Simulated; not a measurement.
Born–Oppenheimer molecular dynamics of AlCl₂H₄N (8 atoms, charge 0, multiplicity 1). It starts at the highest image of a converged band, a first-order saddle point between two minima.

Theory: RKS PBE0-D4/6-31G*.

```
ensemble                      : NVE (velocity Verlet)
time step                     : 0.5 fs
steps asked                   : 200
starting velocities drawn for : 300 K
seed                          : 3577
```

Frames 0.5 fs apart, positions in Å.

Velocities at 25.0 fs (Å/ps):

```
Al 3.38 -2.34 -6.57
H -32.43 20.14 29.34
Cl 1.19 1.12 1.46
Cl -0.33 0.77 0.68
H -46.77 47.69 29.81
N -2.53 -3.55 1.81
H 4.54 -13.02 10.64
H -10.99 -9.40 5.43
```

```xyz
8
Properties=species:S:1:pos:R:3 time_fs=25.0 energy_less_start_eV=-0.307 T=696
Al -0.618 -0.199 0.440
H -0.381 1.875 0.392
Cl -2.575 -0.292 -0.450
Cl -0.357 -0.820 2.453
H 0.195 1.520 -0.043
N 0.849 -0.271 -0.656
H 0.808 -0.681 -1.579
H 1.738 -0.600 -0.316
8
Properties=species:S:1:pos:R:3 time_fs=25.5 energy_less_start_eV=-0.331 T=728
Al -0.616 -0.200 0.437
H -0.396 1.884 0.406
Cl -2.575 -0.291 -0.449
Cl -0.357 -0.820 2.454
H 0.171 1.545 -0.027
N 0.848 -0.273 -0.655
H 0.809 -0.687 -1.574
H 1.733 -0.604 -0.312
8
Properties=species:S:1:pos:R:3 time_fs=26.0 energy_less_start_eV=-0.355 T=758
Al -0.614 -0.201 0.433
H -0.411 1.893 0.420
Cl -2.574 -0.291 -0.448
Cl -0.358 -0.819 2.454
H 0.145 1.571 -0.011
N 0.846 -0.275 -0.654
H 0.810 -0.693 -1.570
H 1.728 -0.609 -0.307
8
Properties=species:S:1:pos:R:3 time_fs=26.5 energy_less_start_eV=-0.375 T=783
Al -0.613 -0.202 0.430
H -0.426 1.903 0.435
Cl -2.573 -0.290 -0.448
Cl -0.358 -0.819 2.454
H 0.120 1.597 0.006
N 0.845 -0.277 -0.653
H 0.808 -0.699 -1.567
H 1.725 -0.613 -0.300
8
Properties=species:S:1:pos:R:3 time_fs=27.0 energy_less_start_eV=-0.390 T=803
Al -0.611 -0.204 0.427
H -0.442 1.912 0.449
Cl -2.572 -0.290 -0.447
Cl -0.358 -0.818 2.454
H 0.095 1.624 0.023
N 0.843 -0.279 -0.652
H 0.806 -0.704 -1.565
H 1.722 -0.617 -0.292
8
Properties=species:S:1:pos:R:3 time_fs=27.5 energy_less_start_eV=-0.403 T=819
Al -0.609 -0.205 0.423
H -0.459 1.923 0.465
Cl -2.572 -0.289 -0.446
Cl -0.358 -0.818 2.454
H 0.070 1.651 0.038
N 0.842 -0.281 -0.651
H 0.802 -0.709 -1.565
H 1.720 -0.621 -0.282
8
Properties=species:S:1:pos:R:3 time_fs=28.0 energy_less_start_eV=-0.417 T=838
Al -0.608 -0.207 0.420
H -0.478 1.934 0.483
Cl -2.571 -0.288 -0.445
Cl -0.358 -0.817 2.455
H 0.048 1.678 0.053
N 0.840 -0.283 -0.650
H 0.798 -0.714 -1.565
H 1.718 -0.624 -0.271
8
Properties=species:S:1:pos:R:3 time_fs=28.5 energy_less_start_eV=-0.436 T=863
Al -0.606 -0.208 0.416
H -0.499 1.946 0.503
Cl -2.570 -0.288 -0.444
Cl -0.359 -0.817 2.455
H 0.027 1.704 0.066
N 0.839 -0.285 -0.649
H 0.792 -0.719 -1.565
H 1.716 -0.627 -0.259
8
Properties=species:S:1:pos:R:3 time_fs=29.0 energy_less_start_eV=-0.459 T=892
Al -0.604 -0.210 0.413
H -0.523 1.960 0.525
Cl -2.569 -0.287 -0.443
Cl -0.359 -0.816 2.455
H 0.009 1.729 0.077
N 0.837 -0.287 -0.648
H 0.785 -0.722 -1.566
H 1.713 -0.629 -0.246
8
Properties=species:S:1:pos:R:3 time_fs=29.5 energy_less_start_eV=-0.479 T=918
Al -0.603 -0.212 0.409
H -0.549 1.974 0.548
Cl -2.568 -0.286 -0.442
Cl -0.359 -0.815 2.455
H -0.008 1.754 0.088
N 0.836 -0.290 -0.647
H 0.778 -0.725 -1.567
H 1.710 -0.631 -0.234
8
Properties=species:S:1:pos:R:3 time_fs=30.0 energy_less_start_eV=-0.493 T=935
Al -0.601 -0.214 0.406
H -0.575 1.988 0.572
Cl -2.567 -0.286 -0.441
Cl -0.359 -0.815 2.455
H -0.024 1.779 0.097
N 0.835 -0.292 -0.646
H 0.770 -0.728 -1.568
H 1.706 -0.632 -0.221
8
Properties=species:S:1:pos:R:3 time_fs=30.5 energy_less_start_eV=-0.497 T=940
Al -0.599 -0.216 0.402
H -0.602 2.003 0.596
Cl -2.566 -0.285 -0.440
Cl -0.359 -0.814 2.455
H -0.040 1.805 0.107
N 0.834 -0.295 -0.645
H 0.762 -0.729 -1.568
H 1.700 -0.632 -0.208
```

Of the whole run (100 fs, mean temperature of the second half 921 K): The conserved energy stayed within 0.11 meV per atom of its start (net change 0.1 meV per atom), so the integration is sound. The system heated up, since it started high on the potential surface and ran downhill. A run of 0.1 ps of so small a system gives no equilibrium averages. The orbitals stay closed-shell, which can raise the energy where a bond breaks towards radicals; this wasn't checked here.

The run took 6.9 min on 2 threads of Arm Neoverse V1 (shared host), peak memory 0.16 GiB.
